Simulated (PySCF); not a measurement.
Isomers of C6H12AsP and their computed core-level spectra.

Computed with delta-SCF UKS SCAN, pcX-2 on the ionised atom, pcseg-1 elsewhere, spin-free X2C in PySCF. Geometries: PBE0-D3(BJ)/def2-SVP; isolated species, one conformer each.

Line lists (1s up to Mg, 2p3/2 beyond, nothing for As; areas count atoms within a level, one atom standing for each set equivalent by bonding):
1. C 1s: 289.80 (area 1), 289.91 (area 1), 290.03 (area 2), 290.23 (area 1), 290.60 (area 1) eV; P 2p3/2: 135.43 eV
2. C 1s: 290.05 (area 2), 290.09 (area 2), 290.31 (area 2) eV; P 2p3/2: 135.41 eV
3. C 1s: 289.86 (area 1), 290.21 (area 2), 290.28 (area 1), 290.53 (area 1), 291.06 (area 1) eV; P 2p3/2: 135.63 eV

Structures:
A. `C#CCP(C)[As](C)C`
B. `C[As](C)P1CC=CC1`
C. `C[As](C)P1C=CCC1`

Q: Match each list to its structure.

A: 
- 1 = C: another candidate has the same counts of sites, so positions decide. C 1s: 289.80 alkene CH carbon, 289.91 alkene CH carbon, 290.03 methyl carbon (×2), 290.23 sp3 carbon bound to phosphorus, 290.60 allylic carbon; P 2p3/2: 135.43 three-coordinate phosphorus.
- 2 = B: no other candidate has these counts of sites. C 1s: 290.05 methyl carbon (×2), 290.09 alkene CH carbon (×2), 290.31 sp3 carbon bound to phosphorus (×2); P 2p3/2: 135.41 three-coordinate phosphorus.
- 3 = A: another candidate has the same counts of sites, so positions decide. C 1s: 289.86 terminal alkyne carbon, 290.21 methyl carbon (×2), 290.28 sp3 carbon bound to phosphorus, 290.53 alkyne carbon, 291.06 sp3 carbon bound to phosphorus; P 2p3/2: 135.63 three-coordinate phosphorus.

Spin–orbit coupling isn't in the SCF: each 2p doublet comes from a relaxed spin-free hole plus a matrix of the shell (mean-field spin–orbit coupling and the ground-state 2p splitting), with 2p3/2 averaged over its two sublevels. 1 of these hole states is spin-contaminated (⟨S²⟩ 0.87, against 0.75; counted from 0.85) and less certain.

Time and hardware: 3 timed runs behind this (inputs of 20 atoms) took 2.1 to 2.4 min of wall time each, on one thread of various Arm Neoverse and Intel Xeon processors. The hosts were shared with other jobs, which can slow a run.
